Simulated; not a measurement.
The seaborgium ion Sg+, configuration [Rn] 5f14 6d3 7s2. Method: Dirac Kohn-Sham, PBE, spin-unpolarised, spherical densities, finite nucleus; open shells fill j = l - 1/2 first; Fermi nuclear charge, rms radius 5.97 fm (estimated from 0.836 A^(1/3) + 0.57 fm); computed with a radial shooting solver on a logarithmic mesh with Libxc functionals.

Unscreened Slater integrals over Kohn-Sham orbitals (eV). Large and small components are both included. Empty in this configuration: 6d5/2.

\begin{tabular}{lr}
integral & value \\ \hline
F0(6d3/2,6d3/2) & 11.772 \\
F2(6d3/2,6d3/2) & 6.1445 \\
F0(6d3/2,7s1/2) & 9.7390 \\
G2(6d3/2,7s1/2) & 3.5450 \\
F0(6d3/2,5f7/2) & 14.876 \\
F2(6d3/2,5f7/2) & 4.4126 \\
G3(6d3/2,5f7/2) & 1.5747 \\
G5(6d3/2,5f7/2) & 1.2177 \\
F0(6d3/2,5f5/2) & 14.924 \\
F2(6d3/2,5f5/2) & 4.2968 \\
G1(6d3/2,5f5/2) & 1.7825 \\
G3(6d3/2,5f5/2) & 1.4613 \\
F0(6d3/2,6d5/2) & 11.337 \\
F2(6d3/2,6d5/2) & 5.8860 \\
G2(6d3/2,6d5/2) & 5.8614 \\
G4(6d3/2,6d5/2) & 3.8639 \\
F0(7s1/2,7s1/2) & 8.7143 \\
F0(7s1/2,5f7/2) & 11.091 \\
G3(7s1/2,5f7/2) & 0.51074 \\
F0(7s1/2,5f5/2) & 11.114 \\
G3(7s1/2,5f5/2) & 0.48818 \\
F0(7s1/2,6d5/2) & 9.5216 \\
G2(7s1/2,6d5/2) & 3.8571 \\
F0(5f7/2,5f7/2) & 28.143 \\
F2(5f7/2,5f7/2) & 14.135 \\
F4(5f7/2,5f7/2) & 9.3219 \\
F6(5f7/2,5f7/2) & 6.8847 \\
F0(5f7/2,5f5/2) & 28.521 \\
F2(5f7/2,5f5/2) & 14.327 \\
F4(5f7/2,5f5/2) & 9.4526 \\
G2(5f7/2,5f5/2) & 14.293 \\
G4(5f7/2,5f5/2) & 9.4342 \\
G6(5f7/2,5f5/2) & 6.9705 \\
F0(5f7/2,6d5/2) & 13.964 \\
F2(5f7/2,6d5/2) & 3.8425 \\
F4(5f7/2,6d5/2) & 1.8721 \\
G1(5f7/2,6d5/2) & 1.5334 \\
G3(5f7/2,6d5/2) & 1.2645 \\
G5(5f7/2,6d5/2) & 0.98590 \\
F0(5f5/2,5f5/2) & 28.916 \\
F2(5f5/2,5f5/2) & 14.540 \\
F4(5f5/2,5f5/2) & 9.6017 \\
F0(5f5/2,6d5/2) & 14.004 \\
F2(5f5/2,6d5/2) & 3.7352 \\
F4(5f5/2,6d5/2) & 1.7913 \\
G1(5f5/2,6d5/2) & 1.3855 \\
G3(5f5/2,6d5/2) & 1.1697 \\
G5(5f5/2,6d5/2) & 0.91912 \\
F0(6d5/2,6d5/2) & 10.952 \\
F2(6d5/2,6d5/2) & 5.6962 \\
F4(6d5/2,6d5/2) & 3.7483 \\
\end{tabular}

Time and hardware: the run behind this took 3.8 s of wall time on one thread (processor not recorded).
